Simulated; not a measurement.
# Molecular dynamics of BF₃H₂

Input file:

```yaml
crystal:
  periodic: [false, false, false]
  atoms:
    - { symbol: B, position_ang: [0.045678, -0.21409, 0.033767] }
    - { symbol: H, position_ang: [-0.027497, 0.287276, 1.282321] }
    - { symbol: F, position_ang: [1.239919, -0.030559, -0.511452] }
    - { symbol: F, position_ang: [-1.053478, 0.027301, -0.667033] }
    - { symbol: F, position_ang: [-0.036022, -1.685986, 0.690315] }
    - { symbol: H, position_ang: [-0.062699, -0.786541, 1.402482] }
basis:
  gaussian: { orbitals: def2-SVP }
hamiltonian:
  xc: b3lyp
md:
  timestep: 0.5
  n_steps: 200
  ensemble: nve
  temperature: 100.0
  initial_velocities: maxwell_boltzmann
  seed: 4999
```

Run as:

```bash
$ dft run input.yaml --threads 1 --pin off --max-ram 2048MiB --backend cpu --events-out ev --progress --plain --runs-dir out
```

It starts at the highest image of a converged band. Of that band: Neighbouring images differ by up to 1.5 eV, so the band resolves the path poorly. A vibrational analysis at the climbing image gives one clearly imaginary mode, 1230i cm⁻¹: a first-order saddle point.

Output, in part (one step line in 4, the closing report, with atoms numbered from 0):

```
md step     0: t =     0.00 fs  T =   100.0 K  F+E_penalty+E_count = -8854.91644368 eV  E_kin = 0.051704 eV  conserved = -8854.86473968 eV  (24 SCF iters)
md step     4: t =     2.00 fs  T =    80.9 K  F+E_penalty+E_count = -8854.90646780 eV  E_kin = 0.041810 eV  conserved = -8854.86465770 eV  (23 SCF iters)
md step     8: t =     4.00 fs  T =    55.2 K  F+E_penalty+E_count = -8854.89313799 eV  E_kin = 0.028562 eV  conserved = -8854.86457627 eV  (21 SCF iters)
md step    12: t =     6.00 fs  T =    58.0 K  F+E_penalty+E_count = -8854.89459930 eV  E_kin = 0.029992 eV  conserved = -8854.86460759 eV  (23 SCF iters)
md step    16: t =     8.00 fs  T =    79.3 K  F+E_penalty+E_count = -8854.90562127 eV  E_kin = 0.040986 eV  conserved = -8854.86463575 eV  (30 SCF iters)
md step    20: t =    10.00 fs  T =   112.8 K  F+E_penalty+E_count = -8854.92287328 eV  E_kin = 0.058338 eV  conserved = -8854.86453498 eV  (29 SCF iters)
md step    24: t =    12.00 fs  T =   200.5 K  F+E_penalty+E_count = -8854.96823981 eV  E_kin = 0.103676 eV  conserved = -8854.86456413 eV  (28 SCF iters)
md step    28: t =    14.00 fs  T =   333.1 K  F+E_penalty+E_count = -8855.03705458 eV  E_kin = 0.172229 eV  conserved = -8854.86482544 eV  (27 SCF iters)
md step    32: t =    16.00 fs  T =   482.7 K  F+E_penalty+E_count = -8855.11394780 eV  E_kin = 0.249568 eV  conserved = -8854.86437948 eV  (28 SCF iters)
md step    36: t =    18.00 fs  T =   737.8 K  F+E_penalty+E_count = -8855.24677621 eV  E_kin = 0.381462 eV  conserved = -8854.86531382 eV  (29 SCF iters)
md step    40: t =    20.00 fs  T =   861.9 K  F+E_penalty+E_count = -8855.31025133 eV  E_kin = 0.445629 eV  conserved = -8854.86462189 eV  (28 SCF iters)
md step    44: t =    22.00 fs  T =  1057.2 K  F+E_penalty+E_count = -8855.41166297 eV  E_kin = 0.546632 eV  conserved = -8854.86503098 eV  (29 SCF iters)
md step    48: t =    24.00 fs  T =  1192.3 K  F+E_penalty+E_count = -8855.48143963 eV  E_kin = 0.616476 eV  conserved = -8854.86496391 eV  (27 SCF iters)
md step    52: t =    26.00 fs  T =  1253.5 K  F+E_penalty+E_count = -8855.51313406 eV  E_kin = 0.648093 eV  conserved = -8854.86504059 eV  (29 SCF iters)
md step    56: t =    28.00 fs  T =  1234.4 K  F+E_penalty+E_count = -8855.50313406 eV  E_kin = 0.638257 eV  conserved = -8854.86487702 eV  (28 SCF iters)
md step    60: t =    30.00 fs  T =  1222.6 K  F+E_penalty+E_count = -8855.49672721 eV  E_kin = 0.632123 eV  conserved = -8854.86460420 eV  (29 SCF iters)
md step    64: t =    32.00 fs  T =  1299.5 K  F+E_penalty+E_count = -8855.53717301 eV  E_kin = 0.671877 eV  conserved = -8854.86529575 eV  (29 SCF iters)
md step    68: t =    34.00 fs  T =  1293.0 K  F+E_penalty+E_count = -8855.53304003 eV  E_kin = 0.668531 eV  conserved = -8854.86450940 eV  (29 SCF iters)
md step    72: t =    36.00 fs  T =  1328.5 K  F+E_penalty+E_count = -8855.55205725 eV  E_kin = 0.686901 eV  conserved = -8854.86515582 eV  (25 SCF iters)
md step    76: t =    38.00 fs  T =  1299.6 K  F+E_penalty+E_count = -8855.53640405 eV  E_kin = 0.671958 eV  conserved = -8854.86444588 eV  (28 SCF iters)
md step    80: t =    40.00 fs  T =  1385.1 K  F+E_penalty+E_count = -8855.58175581 eV  E_kin = 0.716178 eV  conserved = -8854.86557811 eV  (29 SCF iters)
md step    84: t =    42.00 fs  T =  1310.2 K  F+E_penalty+E_count = -8855.54174162 eV  E_kin = 0.677426 eV  conserved = -8854.86431560 eV  (29 SCF iters)
md step    88: t =    44.00 fs  T =  1293.8 K  F+E_penalty+E_count = -8855.53425205 eV  E_kin = 0.668923 eV  conserved = -8854.86532913 eV  (29 SCF iters)
md step    92: t =    46.00 fs  T =  1182.0 K  F+E_penalty+E_count = -8855.47541072 eV  E_kin = 0.611123 eV  conserved = -8854.86428794 eV  (28 SCF iters)
md step    96: t =    48.00 fs  T =  1243.6 K  F+E_penalty+E_count = -8855.50841628 eV  E_kin = 0.642975 eV  conserved = -8854.86544127 eV  (28 SCF iters)
md step   100: t =    50.00 fs  T =  1203.5 K  F+E_penalty+E_count = -8855.48638632 eV  E_kin = 0.622265 eV  conserved = -8854.86412142 eV  (29 SCF iters)
md step   104: t =    52.00 fs  T =  1275.7 K  F+E_penalty+E_count = -8855.52510463 eV  E_kin = 0.659597 eV  conserved = -8854.86550742 eV  (28 SCF iters)
md step   108: t =    54.00 fs  T =  1206.9 K  F+E_penalty+E_count = -8855.48837370 eV  E_kin = 0.624020 eV  conserved = -8854.86435328 eV  (24 SCF iters)
md step   112: t =    56.00 fs  T =  1279.0 K  F+E_penalty+E_count = -8855.52672377 eV  E_kin = 0.661313 eV  conserved = -8854.86541073 eV  (30 SCF iters)
md step   116: t =    58.00 fs  T =  1239.2 K  F+E_penalty+E_count = -8855.50486972 eV  E_kin = 0.640697 eV  conserved = -8854.86417247 eV  (29 SCF iters)
md step   120: t =    60.00 fs  T =  1295.2 K  F+E_penalty+E_count = -8855.53516046 eV  E_kin = 0.669664 eV  conserved = -8854.86549643 eV  (29 SCF iters)
md step   124: t =    62.00 fs  T =  1230.2 K  F+E_penalty+E_count = -8855.50039136 eV  E_kin = 0.636087 eV  conserved = -8854.86430462 eV  (30 SCF iters)
md step   128: t =    64.00 fs  T =  1338.5 K  F+E_penalty+E_count = -8855.55733446 eV  E_kin = 0.692066 eV  conserved = -8854.86526863 eV  (30 SCF iters)
md step   132: t =    66.00 fs  T =  1359.8 K  F+E_penalty+E_count = -8855.56746933 eV  E_kin = 0.703074 eV  conserved = -8854.86439572 eV  (30 SCF iters)
md step   136: t =    68.00 fs  T =  1411.1 K  F+E_penalty+E_count = -8855.59507641 eV  E_kin = 0.729592 eV  conserved = -8854.86548453 eV  (29 SCF iters)
md step   140: t =    70.00 fs  T =  1318.9 K  F+E_penalty+E_count = -8855.54641519 eV  E_kin = 0.681924 eV  conserved = -8854.86449122 eV  (29 SCF iters)
md step   144: t =    72.00 fs  T =  1335.8 K  F+E_penalty+E_count = -8855.55573144 eV  E_kin = 0.690651 eV  conserved = -8854.86508001 eV  (29 SCF iters)
md step   148: t =    74.00 fs  T =  1303.9 K  F+E_penalty+E_count = -8855.53874758 eV  E_kin = 0.674150 eV  conserved = -8854.86459725 eV  (30 SCF iters)
md step   152: t =    76.00 fs  T =  1290.1 K  F+E_penalty+E_count = -8855.53224661 eV  E_kin = 0.667037 eV  conserved = -8854.86520963 eV  (30 SCF iters)
md step   156: t =    78.00 fs  T =  1201.7 K  F+E_penalty+E_count = -8855.48596845 eV  E_kin = 0.621345 eV  conserved = -8854.86462369 eV  (29 SCF iters)
md step   160: t =    80.00 fs  T =  1194.1 K  F+E_penalty+E_count = -8855.48219336 eV  E_kin = 0.617378 eV  conserved = -8854.86481556 eV  (29 SCF iters)
md step   164: t =    82.00 fs  T =  1212.4 K  F+E_penalty+E_count = -8855.49182824 eV  E_kin = 0.626862 eV  conserved = -8854.86496644 eV  (29 SCF iters)
md step   168: t =    84.00 fs  T =  1191.0 K  F+E_penalty+E_count = -8855.48074519 eV  E_kin = 0.615805 eV  conserved = -8854.86493989 eV  (29 SCF iters)
md step   172: t =    86.00 fs  T =  1134.7 K  F+E_penalty+E_count = -8855.45147880 eV  E_kin = 0.586685 eV  conserved = -8854.86479406 eV  (29 SCF iters)
md step   176: t =    88.00 fs  T =  1109.4 K  F+E_penalty+E_count = -8855.43819668 eV  E_kin = 0.573619 eV  conserved = -8854.86457751 eV  (25 SCF iters)
md step   180: t =    90.00 fs  T =  1173.4 K  F+E_penalty+E_count = -8855.47198307 eV  E_kin = 0.606711 eV  conserved = -8854.86527231 eV  (29 SCF iters)
md step   184: t =    92.00 fs  T =  1153.3 K  F+E_penalty+E_count = -8855.46091162 eV  E_kin = 0.596320 eV  conserved = -8854.86459191 eV  (28 SCF iters)
md step   188: t =    94.00 fs  T =  1161.1 K  F+E_penalty+E_count = -8855.46540580 eV  E_kin = 0.600344 eV  conserved = -8854.86506183 eV  (29 SCF iters)
md step   192: t =    96.00 fs  T =  1118.8 K  F+E_penalty+E_count = -8855.44296910 eV  E_kin = 0.578452 eV  conserved = -8854.86451740 eV  (30 SCF iters)
md step   196: t =    98.00 fs  T =  1160.5 K  F+E_penalty+E_count = -8855.46551279 eV  E_kin = 0.600041 eV  conserved = -8854.86547186 eV  (30 SCF iters)
md step   200: t =   100.00 fs  T =  1074.0 K  F+E_penalty+E_count = -8855.41965245 eV  E_kin = 0.555316 eV  conserved = -8854.86433646 eV  (23 SCF iters)
Total energy: -8855.41982802 eV, -325.4306762604 hartree
Atom 0 at     0.112674     0.878200    -0.581493 Å, force    -0.312596     0.158926    -0.638056 eV/Å
Atom 1 at     0.135473     2.059710    -0.622881 Å, force    -0.009428     0.416451     0.189058 eV/Å
Atom 2 at     1.188898     0.159992    -0.544697 Å, force     1.219994    -0.426524     0.313027 eV/Å
Atom 3 at    -0.994266     0.196634    -0.690613 Å, force    -0.895974    -0.160360     0.190074 eV/Å
Atom 4 at    -0.090217    -2.705246     1.221526 Å, force    -0.021887    -1.658577     0.511385 eV/Å
Atom 5 at    -0.077077    -1.845261     0.964806 Å, force     0.019890     1.670083    -0.565488 eV/Å
Dipole moment:     0.018979     0.568417    -0.099608 e Å
```

All steps were run. The conserved energy stayed within 0.14 meV per atom of its start (net change 0.067 meV per atom), so the integration is sound. The kinetic energy rose, since the run started high on the potential surface and went downhill. It ends in pieces (BF2H + FH), so much of that is their flight and rotation, not heat. A run of 0.1 ps of so small a system gives no equilibrium averages. The orbitals stay closed-shell, which can raise the energy where a bond breaks towards radicals; this wasn't checked here.

Between its relaxed ends the band would form B1–F5, H2–H6 and break B1–H2, F5–H6. These pairs go: B1–F5 1.61 → 4.02 Å, H2–H6 1.08 → 4.22 Å, B1–H2 1.35 → 1.18 Å, F5–H6 1.15 → 0.90 Å. In the last frame they stand as before the step (other bonds may differ from the relaxed reactants and products). It ends as BF2H + FH. Pairs count as bonded within 1.25 times the sum of covalent radii (0.12 Å more for H–H).

Last frame:

```xyz
6
Properties=species:S:1:pos:R:3
B 0.113 0.878 -0.582
H 0.136 2.060 -0.623
F 1.189 0.160 -0.545
F -0.994 0.197 -0.691
F -0.090 -2.705 1.222
H -0.077 -1.845 0.965
```

Time of the run: 5.7 min on 1 thread of Arm Neoverse V1, with other jobs on the host, peak memory 0.1 GiB.
